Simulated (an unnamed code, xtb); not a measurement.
One start, two levels: C2H6Cl2Si2 (intended: SMILES Cl[C@H]1[SiH2]C[Si@@H]1Cl), positions of C2 and Cl6 exchanged.

```xyz
12

Cl    -2.5275    -0.6112    -0.5452
C      1.2795    -2.1054     1.7023
Si     0.1175     0.6524    -1.2255
C      0.7976     0.9035     0.4958
Si    -0.0750    -0.5915     1.1950
Cl    -0.7637    -0.8363    -0.5222
H     -0.4381    -1.7893    -0.9875
H      1.1662     0.2728    -2.1832
H     -0.8045     1.7279    -1.6201
H      0.4325     1.8466     0.9517
H      1.9013     0.7963     0.5268
H     -1.0858    -0.2658     2.2121
```
Charge 0, spin multiplicity 1.

With GFN2-xTB as run in xtb 6.7.1 the first stationary point (very flat minimum (lowest mode 12 cm⁻¹; its symmetry is not resolved)) lies 1381.8 kJ/mol below the start; it ends as a complex of C2H5ClSi2 + ClH (closest contact Cl6···H8 3.3 Å); point group C1.

What does PBE0/def2-TZVP, restricted in the unnamed code give from the same start?

A different structure: the first stationary point (very flat minimum (lowest mode 18 cm⁻¹; its symmetry is not resolved)) lies 1947.2 kJ/mol below the start; it rearranges (relative to the bonds of the intended molecule: lost Cl1–C2, C2–Si3, Si5–Cl6; formed Cl1–Si3, C2–Cl6), SMILES Cl/C=[SiH]\C[SiH2]Cl; point group C1.
Distances (Å): Cl1–Si3 2.061, C2–Si5 1.710, C2–Cl6 1.727, C2–H7 1.083, Si3–C4 1.867, Si3–H8 1.480, Si3–H9 1.483, C4–Si5 1.856, C4–H10 1.094, C4–H11 1.096, Si5–H12 1.475; angles (°): Si5–C2–Cl6 124.0, Si5–C2–H7 122.8, Cl6–C2–H7 113.2, Cl1–Si3–C4 108.9, Cl1–Si3–H8 107.9, Cl1–Si3–H9 107.2, C4–Si3–H8 110.7, C4–Si3–H9 111.3, H8–Si3–H9 110.6, Si3–C4–Si5 114.1, Si3–C4–H10 109.0, Si3–C4–H11 107.8, Si5–C4–H10 109.9, Si5–C4–H11 107.6 (the first ones only). GFN2-xTB: Distances between the pieces and their soft modes are only loosely converged.
PBE0: Another start of this set ends 135.6 kJ/mol lower at this level (bonds 1 Cl–Si, 1 C–Cl, 3 C–H, 4 C–Si, 3 H–Si, 1 Si–Si; C1). Bonds are judged by distance (1.2 times the sum of covalent radii, 1.32 for bridging hydrogen, 1.5 where pieces are held stiffly; atoms across a flat four-ring of two O, N, S or halogen bridges, and doubly bridged s-block atoms, are not joined).
